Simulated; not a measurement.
PBE against PBE0 for [H5OSi2]+, multiplicity 1. Each level is taken at its own relaxed geometries (where no basis is named, def2-TZVP; correlated levels with the program's default frozen cores; DFT functionals carry a dispersion term only where D3 is named).

The structure compared is the lowest at PBE0 among those that both levels reach and that pass the checks made (modes over 15 cm⁻¹, clear bonding, no singlet with degenerate open orbitals and, where defined, T1 under 0.022 for singlets or 0.03 for open shells and <S²> within 0.1 of the pure value). Its geometry at PBE0:

```xyz
8

Si     1.7165    -0.3930     0.2924
O      0.2419     0.0139     0.0936
Si    -1.4218     0.3304    -0.2387
H      2.2368    -1.5671    -0.4239
H      2.5486     0.4140     1.1957
H     -1.4185     1.6916    -0.8018
H     -1.8306    -0.7126    -1.1957
H     -2.0727     0.2228     1.0784
```
Charge +1, spin multiplicity 1.

| quantity | PBE | PBE0 | MP2 | PBE − PBE0 |
|---|---|---|---|---|
| [OH2+][SiH]=[SiH2] (C1) above [SiH2]=[O+][SiH3] (Cs) (kcal/mol) | 46.5 | 51.8 | - | -5.3 |
| shortest O–Si bond (Å) | 1.560 | 1.543 | 1.548 | +0.017 |
| longest O–Si bond (Å) | 1.746 | 1.726 | 1.737 | +0.020 |
| mean Si–H bond (Å) | 1.482 | 1.472 | 1.462 | +0.010 |
| highest mode (cm⁻¹) | 2282 | 2353 | 2428 | -72 |
| harmonic zero-point energy (kcal/mol) | 27.85 | 28.83 | 29.66 | -0.98 |

A dash: that level gave no like point that passes the checks.

Energy differences are electronic, without zero-point terms. The ab initio and DFT runs are restricted. MP2 started from a stationary point reached with PBE0/def2-TZVP. Only some starts were tried; other isomers or loose complexes may lie lower. Modes are matched by rank, not by symmetry. 

PBE0 is itself an approximate functional, so these are differences between two approximations. Differences are taken before rounding.
Bonds are judged by distance (1.2 times the sum of covalent radii, 1.32 for bridging hydrogen, 1.5 where pieces are held stiffly; atoms across a flat four-ring of two O, N, S or halogen bridges, and doubly bridged s-block atoms, are not joined).
